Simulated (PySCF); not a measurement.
Molecule: `FC[SiH2]CC[SiH3]`, C3H11FSi2.

Geometry (Å), atoms numbered from 1 in this order:
```xyz
17

F     2.559   -2.159    0.166
C     2.955   -0.900   -0.252
Si    1.756    0.389    0.470
C    -0.009   -0.047   -0.020
C    -1.072    0.882    0.582
Si   -2.839    0.407    0.115
H     3.995   -0.723    0.074
H     2.951   -0.875   -1.357
H     1.885    0.392    1.960
H     2.147    1.739   -0.049
H    -0.069   -0.045   -1.123
H    -0.178   -1.095    0.285
H    -0.904    1.926    0.264
H    -1.002    0.891    1.684
H    -2.998    0.425   -1.373
H    -3.147   -0.974    0.601
H    -3.826    1.359    0.713
```

Geometry PBE0-D3(BJ)/def2-SVP throughout; GIAO in PySCF 2.14.0 with density-fitted response routines, gas phase, one conformer, non-relativistic; equivalent atoms averaged; basis pcSseg-1.

**Question.** How do the shifts δ (against CFCl3, TMS at the same level) depend on the functional? (a selection of nuclei; ppm; last column core-seconds on shared hosts with different chips, so compare them loosely)

**Answer.** 
| functional | kind | F1 | C2 | C5 | Si3 | Si6 | H9/H10 | H15/H16/H17 | H11/H12 | H13/H14 | core-s |
| --- | --- | --- | --- | --- | --- | --- | --- | --- | --- | --- | --- |
| HF | Hartree–Fock | -253.4 | 67.9 | 1.2 | -27.9 | -52.0 | 3.79 | 3.73 | 0.54 | 0.36 | 9.5 |
| LDA | LDA | -326.2 | 82.2 | 4.3 | -38.1 | -67.8 | 4.29 | 4.15 | 0.95 | 0.77 | 22 |
| PBE | GGA | -311.0 | 79.0 | 5.4 | -36.4 | -63.7 | 4.09 | 3.99 | 0.89 | 0.73 | 28 |
| BLYP | GGA | -307.5 | 80.3 | 6.6 | -36.7 | -64.5 | 3.96 | 3.89 | 0.87 | 0.70 | 28 |
| BP86 | GGA | -312.1 | 79.1 | 5.4 | -36.3 | -62.9 | 4.08 | 3.99 | 0.89 | 0.72 | 27 |
| OPBE | GGA | -298.0 | 75.0 | 5.0 | -33.7 | -58.7 | 4.04 | 3.95 | 0.90 | 0.73 | 28 |
| KT2 | GGA | -314.2 | 76.4 | 5.9 | -37.2 | -63.0 | 4.05 | 3.95 | 0.91 | 0.74 | 37 |
| KT3 | GGA | -299.1 | 75.1 | 6.5 | -35.2 | -60.3 | 3.87 | 3.80 | 0.88 | 0.71 | 38 |
| B97-D | GGA | -300.4 | 77.5 | 6.0 | -34.1 | -59.8 | 3.92 | 3.84 | 0.86 | 0.69 | 42 |
| B3LYP | global hybrid | -294.4 | 77.5 | 5.0 | -34.3 | -61.3 | 3.92 | 3.85 | 0.80 | 0.62 | 28 |
| PBE0 | global hybrid | -293.8 | 75.6 | 3.7 | -33.5 | -59.7 | 4.02 | 3.93 | 0.79 | 0.62 | 20 |
| mPW1PW91 | global hybrid | -292.7 | 75.6 | 3.7 | -33.0 | -58.6 | 3.99 | 3.90 | 0.78 | 0.60 | 35 |
| WP04 | global hybrid | -278.6 | 78.5 | 6.4 | -32.7 | -54.7 | 3.40 | 3.32 | 0.75 | 0.55 | 22 |
| B97-2 | global hybrid | -289.2 | 75.0 | 4.3 | -32.6 | -57.9 | 3.92 | 3.85 | 0.79 | 0.62 | 21 |
| BHandHLYP | global hybrid | -277.3 | 73.9 | 3.3 | -31.5 | -57.3 | 3.85 | 3.78 | 0.69 | 0.51 | 22 |
| CAM-B3LYP | range-separated hybrid | -287.0 | 77.1 | 3.4 | -33.6 | -61.0 | 3.93 | 3.86 | 0.73 | 0.54 | 25 |
| wB97X-D | range-separated hybrid | -287.2 | 75.4 | 2.9 | -32.7 | -58.5 | 4.00 | 3.91 | 0.72 | 0.54 | 30 |
| LC-wPBE | range-separated hybrid | -276.4 | 75.5 | 0.8 | -32.1 | -57.9 | 3.96 | 3.86 | 0.66 | 0.47 | 39 |

**Question.** Which nucleus among those listed moves most, in ppm?

**Answer.** F1 (fluorine on an sp3 carbon): from -326.2 ppm with LDA to -253.4 ppm with HF. The smallest spread is 0.41 ppm, at H13/H14. Proton shifts span only some 12 ppm, so a few tenths of a ppm matter as much there as several ppm in carbon.
